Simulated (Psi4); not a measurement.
Someone meant to run MP2/STO-3G run with Psi4 1.11 on C₄H₃S (SMILES [c-]1ccsc1), charge -1, singlet, at a GFN2-xTB geometry (a gas-phase anion, which may not be bound at this level).

Psi4 was given this input:
```
memory 2 GB

molecule {
-1 1
S    -0.00537468   -0.04815724    1.21841919
C     0.01986202    1.30772605   -0.16320033
C    -0.01696070   -1.17565525   -0.08708173
C     0.01720962    0.81295480   -1.37105401
C    -0.00405720   -0.62093181   -1.32562868
H     0.03299419    2.30566269    0.24093354
H    -0.03341327   -2.22952851    0.16092592
H    -0.00990838   -1.25018105   -2.21477794
}

set {
  basis sto-3g
}

energy('m2p')
print_variables()
```

Output, abridged:

```
Traceback (most recent call last):
  File "psi4", line 375, in <module>
  File "<string>", line 28, in <module>
  File "site-packages/psi4/driver/driver.py", line 461, in energy
  File "site-packages/psi4/driver/task_planner.py", line 255, in task_planner
  File "site-packages/psi4/driver/driver_util.py", line 222, in negotiate_derivative_type
  File "site-packages/psi4/driver/driver_util.py", line 358, in highest_analytic_derivative_available

psi4.driver.p4util.exceptions.MissingMethodError: Method=m2p is not available for any derivative level. Did you mean? mp2 mp3 mp4 efp mp5 mp6 mp7 mp8 mp9 mp20 mp21 mp22 mp23 mp24 mp25 mp26 mp27 mp28 mp29 zlp bop ms0 ms1 ms2 mvs ms2h m05 m06 m11 mp2d g2

Printing out the relevant lines from the Psithon --> Python processed input file:
    H    -0.03341327   -2.22952851    0.16092592
    H    -0.00990838   -1.25018105   -2.21477794
    """)
    core.IO.set_default_namespace("")
    core.set_global_option("BASIS", "sto-3g")
--> energy('m2p')
    print_variables()

!----------------------------------------------------------------------------------!
!                                                                                  !
!  Method=m2p is not available for any derivative level. Did you mean? mp2 mp3 mp4 !
!     efp mp5 mp6 mp7 mp8 mp9 mp20 mp21 mp22 mp23 mp24 mp25 mp26 mp27 mp28 mp29    !
!     zlp bop ms0 ms1 ms2 mvs ms2h m05 m06 m11 mp2d g2                             !
!                                                                                  !
!----------------------------------------------------------------------------------!
```

### Question
Diagnose this run.

### Answer
The method is misspelt. The program stops before any SCF cycle: `psi4.driver.p4util.exceptions.MissingMethodError: Method=m2p is not available for any derivative level. Did you mean? mp2 mp3 mp4 efp mp5 mp6 mp7 mp8 mp9 mp20 mp21 mp22 mp23 mp24 mp25 mp26 mp27 mp28 mp29 zlp bop ms0 ms1 ms2 mvs ms2h m05 m06 m11 mp2d g2`. Mend: mp2.
```diff
-energy('m2p')
+energy('mp2')
 print_variables()
```
The mended run converges to -544.52144 Eh.
